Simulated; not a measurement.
Reaction: SrCl2 (SMILES [Cl][Sr][Cl]) → SrCl2 (parent SMILES [Cl][Sr][Cl], triplet)
Each species at its own B3LYP-D3(BJ)/def2-TZVP minimum.

Total energies in hartree. Open shells are spin-unrestricted; no spin-orbit coupling. Cores are frozen in correlated methods (noble-gas shells, and filled d and f shells in the p block). Past Kr the def2 sets carry scalar-relativistic core potentials. The spin of Cl2Sr (parent SMILES [Cl][Sr][Cl], triplet) was assumed, and the state is the lowest solution found for it.

| species | HF/def2-TZVPP | CCSD(T)/def2-TZVPP | HF/def2-QZVPP | CCSD(T)/def2-QZVPP | CCSD(T)/def2-SVP | CCSDT(Q)/def2-SVP |
|---|---|---|---|---|---|---|
| 1: SrCl2 (SMILES [Cl][Sr][Cl]) | -949.57224 | -950.02384 | -949.60287 | -950.10236 | -949.56247 | -949.56335 |
| 2: SrCl2 (parent SMILES [Cl][Sr][Cl], triplet) | -949.43933 | -949.87917 | -949.46846 | -949.95277 | -949.42723 | -949.42860 |

Question: Work out the adiabatic triplet-singlet gap (electronic) in kJ/mol: take Hartree-Fock from def2-QZVPP, extrapolate the CCSD(T) correlation energy as X^-3 (X = 3, 4), and add CCSDT(Q) - CCSD(T) in def2-SVP. 1 hartree = 2625.5 kJ/mol.

Answer: 
Species 1: correlation (64·(-0.49949) - 27·(-0.45160))/37 = -0.53444; step -0.00088; E1 = -949.60287 + (-0.53444) + (-0.00088) = -950.13819
Species 2: correlation (64·(-0.48431) - 27·(-0.43984))/37 = -0.51676; step -0.00137; E2 = -949.46846 + (-0.51676) + (-0.00137) = -949.98659
-1·E1 +1·E2 = 0.15160 hartree = 398.0 kJ/mol.
